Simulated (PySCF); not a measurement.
## Computed vibrations of LrOF

LrOF (singlet). PySCF 2.14.0, RKS PBE0, Lr Stuttgart RSC 1997 with ECP60, O def2-SVP, F def2-SVP; non-relativistic Hamiltonian with scalar-relativistic core potentials where named; density fitting; no spin-orbit coupling. Central differences of gradients.

```xyz
3

Lr    0.0241    0.0000   -0.1359
O     1.4908    0.0000    0.9798
F    -1.5877    0.0000    1.0504
```

Run from Python with OMP_NUM_THREADS=2. Where DIIS fails, smearing, a level shift and second-order steps follow.
It took 60 s on 2 threads of Arm Neoverse V1, with other jobs on the host.

What are the harmonic wavenumbers and infrared intensities?

Modes are labelled in Cs; negative numbers are unstable modes, those under 60 cm⁻¹ near the noise; a finer grid moves soft modes by up to 10 cm⁻¹.
| cm⁻¹ | km/mol | symmetry |
| --- | --- | --- |
| 206 | 14.5 | a' |
| 567 | 94.7 | a' |
| 818 | 111.3 | a' |

Is this a minimum?

Yes. Ideal gas at 298.15 K and 1 bar: S = 293.8 J/(mol K), Cp = 48.1 J/(mol K), H − H(0 K) = 12.0 kJ/mol (rigid rotor, harmonic modes, spin degeneracy alone).
